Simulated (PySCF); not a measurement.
H$_{6}$InP, singlet, geometry from GFN2-xTB (such geometries of metal compounds can be far from the true shape) (all electrons, no relativity), with bond 8-5 at 1.4 times its length.

Input for PySCF:
```python
from pyscf import gto, scf, mcscf
import numpy

mol = gto.M(
    atom='''
In   -0.578152   -0.251405    0.354555
H     0.168128   -0.931587    1.711810
H    -1.496475    1.159457    0.518282
H    -0.831184   -1.234964   -1.013621
P     1.613338    0.731673   -0.942109
H     2.369426   -0.350326   -1.356775
H     2.682115    1.607749   -0.877873
H     1.086958    1.238102   -2.735919
''',
    basis='sto-3g',
    charge=0,
    spin=0,
    verbose=4,
)

mf = scf.RHF(mol)
mf.kernel()
mc = mcscf.CASSCF(mf, 7, 6)
mc.fix_spin_(ss=0.0)
mc.kernel()
occ = numpy.linalg.eigvalsh(mc.fcisolver.make_rdm1(mc.ci, mc.ncas, mc.nelecas))[::-1]
ss = mc.fcisolver.spin_square(mc.ci, mc.ncas, mc.nelecas)[0]
print('natural occupations', occ.round(4), ' <S^2>', round(ss, 4))
```

Problem. What is the computed total energy (PySCF with CASSCF(6,7)/STO-3G)?

Solution. -12046.462148 Ry

Problem. What natural occupations of the active orbitals does CASSCF(6,7)/STO-3G give?

Solution. 1.98, 1.97, 1.86, 0.14, 0.03, 0.02, 0.00

Problem. Predict the SCF-reference Mulliken (on the basis functions themselves) charges in atom order from CASSCF(6,7)/STO-3G.

Solution. In1 0.47, H2 -0.22, H3 -0.22, H4 -0.23, P5 0.39, H6 -0.07, H7 -0.06, H8 -0.05

Problem. Give the SCF-reference dipole moment at the level CASSCF(6,7)/STO-3G.

Solution. 4.24 D

Problem. What is the computed SCF-reference HOMO energy (CASSCF(6,7)/STO-3G)?

Solution. -7.74 eV
